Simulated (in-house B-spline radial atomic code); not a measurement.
The polonium ion Po²⁺: [Kr] 4d10 4f14 5s1 5p6 5d10 6s2 6p3 (with a hole in an inner shell)

All numbers are computed (Dirac-Kohn-Sham LDA VWN5, spherical fractional occupations; Fermi nucleus of rms radius 5.5628 fm) with a B-spline radial code for spherical atoms, not measured.

Effective charges: Z_r = [3n² - l(l+1)]/(2<r>) from the radius, Z_e = n√(-2ε) from the energy, and Slater's rules. Values are occupation-weighted means over j. An effective charge above Z reflects the relativistic contraction of the inner shells.

```csv
shell,electrons,ε (eV),<r> (bohr),Z_r,Z_e,Slater
1s,2,-92995,0.01555,96.45,82.67,83.70
2s,2,-16796,0.06472,92.71,70.27,79.85
2p,6,-14524,0.05904,84.69,65.35,79.85
3s,2,-4098.4,0.1683,80.23,52.07,72.75
3p,6,-3440.3,0.1699,73.58,47.70,72.75
3d,10,-2706.7,0.1551,67.68,42.31,62.85
4s,2,-975.01,0.3702,64.83,33.86,56.25
4p,6,-756.29,0.3938,58.41,29.82,56.25
4d,10,-487.12,0.4145,50.67,23.93,44.85
4f,14,-202.38,0.4285,42.01,15.43,33.45
5s,1,-198.76,0.8045,46.61,19.11,26.70
5p,6,-134.56,0.9074,40.23,15.72,26.70
5d,10,-57.869,1.138,30.31,10.31,13.85
6s,2,-36.874,1.911,28.26,9.88,8.15
6p,3,-23.401,2.364,22.42,7.87,8.15
```

The least bound orbital is 6p3/2 at -22.18 eV, and it is also the most diffuse (<r> = 2.444 bohr). The part-filled 5s shell lies below the filled 6s shell in orbital energy.

Spin-orbit splittings of the orbital energies (j = l + 1/2 above j = l - 1/2 when positive): 2p 2454 eV, 3p 551.1 eV, 3d 116.5 eV, 4p 137.1 eV, 4d 25.6 eV, 4f 6.003 eV, 5p 28.11 eV, 5d 3.74 eV, 6p 3.675 eV.

For the 1s electron the small component carries 10.3 % of the norm, the zero-frequency Breit interaction raises the level by 372.5 eV, self-energy by 244.2 eV, and vacuum polarisation lowers it by 53.71 eV.

The density falls to 0.001 bohr⁻³ at 4.055 bohr; Σ<r²> = 55.185 bohr² gives, by the non-relativistic formula and without the paramagnetism of open shells, a Langevin diamagnetic susceptibility of -43.71×10⁻⁶ cm³/mol.

Time and hardware: the run behind this needed 1.2 s of wall time on one thread (processor not recorded).
